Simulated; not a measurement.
The gradient vanishes at this geometry of [OH2(CH3)]+.

```xyz
7

O     -0.8427     0.0000     0.0015
H     -1.3536     0.0000     0.8347
H     -1.3579     0.0000    -0.8301
C      0.6618     0.0000    -0.0093
H      0.9521     0.0000     1.0446
H      0.9702    -0.9159    -0.5206
H      0.9702     0.9159    -0.5206
```
Charge +1, spin multiplicity 1.

Task: A frequency calculation with PBE-D3(BJ)/def2-TZVP, restricted as run follows. What does it show?

Result: First-order saddle, 542i cm⁻¹. Harmonic wavenumbers (cm⁻¹): 542i, 89, 820, 863, 1135, 1223, 1418, 1422, 1438, 1612, 3028, 3150 (the lowest ones). The lowest imaginary mode moves mainly H2, H3. Stepping along it and relaxing lowers the energy by 9.70 kJ/mol: the bonds are kept, in a shape that is pyramidal, angles summing to 336° (that point against this one: sorted bond angles differing by up to 9°; H–C–O–H torsions 59/63/176° against 0/61/119/180°), and the point group is then Cs (minimum). The finite-difference Hessian keeps the D3 coordination weights fixed.
